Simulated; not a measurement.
Reaction: MgF2 (SMILES [Mg]([F])[F]) → MgF2+ (parent SMILES [F][Mg][F], doublet) + e-
Each species at its own B3LYP-D3(BJ)/def2-TZVP geometry. Both are linear with two equal Mg-F bonds (1.751 Å in MgF2, 1.836 Å in the cation). The energies hold for this symmetric cation; a lower one with unequal bonds, closer to MgF+ and F, isn't ruled out.

Wanted: adiabatic ionisation energy (electronic), in eV. UHF or UKS for unpaired electrons; spin-orbit terms are left out. Correlated methods leave the cores frozen. No relativity. CBS(X,Y): correlation extrapolated as X^-3, Hartree-Fock from the larger set. A bracket is a step between two methods taken in the basis named. Double hybrids freeze cores in their MP2 part. The spin of F2Mg+ (parent SMILES [F][Mg][F], doublet) was assumed, and the state is the lowest solution found for it.

CCSD(T)/CBS(def2-TZVPP,def2-QZVPP) + [CCSDT(Q) - CCSD(T)]/def2-TZVPP gives 13.84 eV.

Q: What does PBE/def2-TZVPD give here, and how do the other levels compare?

A: PBE gives 12.17 eV, 1.67 eV below it. Differences of the others: B3LYP/def2-TZVPD -1.03; PBE0/def2-TZVPD -1.05; B2PLYP/def2-TZVPD -0.63; CCSD(T)/CBS(def2-TZVPP,def2-QZVPP) 0.02 eV.
